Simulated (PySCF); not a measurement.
Species: C3H3BrF2O.
SMILES: `CC(F)(F)C(=O)Br`

Torsions of this conformer, `[CH3:1][C:2]([F:3])([F:4])[C:5](=[O:6])[Br:7]`: C1–C2–C5–O6 -101°.

The closed-shell ground state was solved at several levels (PySCF, density fitting, gas phase). The structure is a single GFN2-xTB conformer in the gas phase; no vibrational or solvent corrections. The calculation is non-relativistic and has no spin–orbit coupling, an omission that weighs most on bromine.

```tsv
level	basis functions	HOMO (eV)	LUMO (eV)	gap (eV)	dipole (D)
PBE0/pcSseg-1	158	-8.75	-1.95	6.80	2.54
B3LYP/def2-SVPD	194	-8.53	-2.35	6.18	2.60
```

(1) Estimate the row for B3LYP/pcJ-1 (pcSseg-1 on Br), a basis of 233 functions; the other rows only guide the guess.

(2) Over all these levels, which gives the widest orbital gap and which the narrowest?

(3) How far do the dipole and the HOMO energy spread over the levels?

Results:

(1) HOMO -8.43 eV, LUMO -2.16 eV, gap 6.27 eV, dipole 2.52 D.

(2) PBE0/pcSseg-1 (global hybrid, 25 % exact exchange) has the widest, 6.80 eV, and B3LYP/def2-SVPD (global hybrid, 20 % exact exchange) the narrowest, 6.18 eV. Functional and basis both differ between the two, so the spread mixes both effects.

(3) The dipole runs from 2.52 to 2.60 D (mean 2.55 D) and the HOMO from -8.75 to -8.43 eV.

Timing: 3 timed runs behind this (inputs of 10 atoms) took 17 to 79 s of wall time each, on one thread of Arm Neoverse V1 (where recorded). Among them: PBE0/pcSseg-1 NMR shielding, 17 s; TDDFT B3LYP/def2-SVPD, 79 s. This isn't a like-for-like benchmark. Some hosts were shared with other jobs.
